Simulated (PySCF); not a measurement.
CH$_{3}$O, doublet, at a GFN2-xTB geometry; PySCF with WB97X/STO-3G.

Starting point, a job that works:

Input for PySCF:
```python
from pyscf import gto, scf, dft

mol = gto.Mole()
mol.atom = '''
C 
O  1 1.365041
H  1 1.070659 2 114.069499
H  1 1.073830 3 121.313519 2 155.957083
H  2 0.962590 1 110.097430 3 175.438869
'''
mol.basis = 'sto-3g'
mol.spin = 1
mol.verbose = 4
mol.build()

mf = dft.UKS(mol)
mf.xc = 'wb97x'
mf.kernel()
```

It converges to -113.49372 Eh.

Edit:
```diff
 mf.xc = 'wb97x'
+mf.max_cycle = 4
 mf.kernel()
```

What does the program do after this edit?

max_cycle is too small for the SCF. The run doesn't converge: `SCF not converged.`.

Edit:
```diff
 mol.spin = 1
+mol.charge = 1
 mol.build()
```

What does the program do after this edit?

The charge was typed as 1. The program stops before any SCF cycle: `RuntimeError: Electron number 16 and spin 1 are not consistent`.

Edit:
```diff
 mf = dft.UKS(mol)
-mf.xc = 'wb97x'
+mf.XC = 'wb97x'
 mf.kernel()
```

What does the program do after this edit?

The functional was set on a name that is no attribute, so the default LDA ran. The run ends without an error, but with the wrong result: -112.56637 Eh against -113.49372 Eh for the correct input (581.9 kcal/mol). Signs: functional in use LDA,VWN in place of wb97x.

Edit:
```diff
 mf.xc = 'wb97x'
+mf.disp = 'd3-bj'
 mf.kernel()
```

What happens when this is run?

The dispersion key is misspelt. The program stops before any SCF cycle: `ValueError: Unknown dispersion version d3-bj.`.

Edit:
```diff
 H  1 1.073830 3 121.313519 2 155.957083
-H  2 0.962590 1 110.097430 3 175.438869
+H  2 110.097430 1 0.962590 3 175.438869
 '''
```

What happens when this is run?

Distance and angle are swapped in row 5. The run ends without an error, but with the wrong result: -113.38400 Eh against -113.49372 Eh for the correct input (68.9 kcal/mol). Signs: nuclear repulsion 28.96 Eh in place of 35.35 Eh.
